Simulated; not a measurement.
Fr LXXXIII, configuration [He] 2s2 2p1. Method: scalar-relativistic Kohn-Sham, PBE, spin-unpolarised, spherical densities, point nucleus; computed with a radial shooting solver on a logarithmic mesh with Libxc functionals.

Normalised radial functions P(r) = r R(r), r in bohr:

```
   r/bohr * 3s (the largest magnitude, 3.03, reaches the edge; | marks zero)
0.0008839                             |    *
 0.001097                             |    *
 0.001351                             |     *
 0.001676                             |      *
 0.002064                             |       *
 0.002562                             |        *
 0.003154                             |        *
 0.003914                             |         *
 0.004819                             |          *
 0.005981                             |          *
 0.007364                             |         *
  0.00914                             |        *
  0.01125                             |      *
  0.01397                             |   *
   0.0172                             *
  0.02134                        *    |
  0.02628                  *          |
  0.03261              *              |
  0.04015            *                |
  0.04983               *             |
  0.06135                      *      |
  0.07614                             |   *
  0.09375                             |               *
   0.1164                             |                        *
   0.1433                             |                          *
   0.1778                             |                     *
   0.2189                             |            *
   0.2717                             |     *
   0.3345                             | *
   0.4151                             *
```

3s (empty): eigenvalue -11777.2 eV, 2 radial nodes at r = 0.0170, 0.0708 bohr, <r> = 0.142 bohr, 90 % of the charge inside 0.206 bohr.

Run time: the run behind this took 0.05 s on one thread (processor not recorded).
